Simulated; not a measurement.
Fe+, configuration [Ar] 3d6 4s1 (the NIST ground configuration). Method: scalar-relativistic Kohn-Sham, PBE, spin-unpolarised, spherical densities, finite nucleus; Fermi nuclear charge, rms radius 3.7377 fm; computed with a radial shooting solver on a logarithmic mesh with Libxc functionals.

Radial electron density D(r) = 4 pi r^2 rho(r):

r (bohr)  D(r) (e/bohr)
0.004439          2.558
0.005827          4.060
0.00771           6.379
0.01012           9.602
0.01339           14.05
0.01758           19.30
0.02326           24.99
0.03052           29.48
0.04039           31.38
0.05301           29.75
0.07014           26.06
0.09207           24.40
0.1218            27.86
0.1599            33.60
0.2116            33.89
0.2777            25.22
0.3674            15.12
0.4823            13.33
0.6381            16.41
0.8376            15.12
1.108             9.152
1.455             4.156
1.925             1.753
2.526            0.8463
3.343            0.3530
4.388           0.09980
5.805           0.01398
7.62          0.0008445

D(r) has 3 maxima, at r = 0.0407, 0.186, 0.691 bohr, and minima at 0.0892, 0.442 bohr, inside which lie 2.12, 10.66 electrons.

Timing: the run behind this took 0.1 s on one thread (processor not recorded).
